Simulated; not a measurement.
Results of a calculation; reference values are marked as such.
Polarisability of neutral plutonium, [Rn] 5f6 7s2, at imaginary frequency. Level of theory: scalar-relativistic Kohn-Sham, LDA (Slater exchange, VWN5 correlation), spin-unpolarised, spherical densities, finite nucleus; Fermi nuclear charge, rms radius 5.8948 fm (a radial shooting solver on a logarithmic mesh with Libxc functionals). Response by self-consistent Sternheimer equations with the Hartree and adiabatic LDA kernel, the relativistic mass of each level held fixed and spin-orbit coupling left out.

| w (hartree) | alpha1(iw) (bohr^3) |
|---|---|
| 0.00266 | 138.7 |
| 0.0143 | 137.1 |
| 0.0360 | 129.1 |
| 0.0697 | 109.4 |
| 0.118 | 80.47 |
| 0.186 | 52.71 |
| 0.280 | 32.96 |
| 0.413 | 20.79 |
| 0.605 | 13.45 |
| 0.892 | 8.718 |
| 1.35 | 5.397 |
| 2.12 | 3.029 |
| 3.59 | 1.456 |
| 6.94 | 0.5341 |
| 17.5 | 0.1178 |

Static values: alpha1 = 138.8 bohr^3 (20.57 angstrom^3; uncoupled 369.5). Recommended static value: 132 bohr^3 (Schwerdtfeger and Nagle, 2023 table).

Beside tabulated values, note that spin-unpolarised runs miss the spin-polarisation part of the exchange energy of open shells.

Timing: the calculation behind this took 1.2 s (wall time) on one thread (processor not recorded).
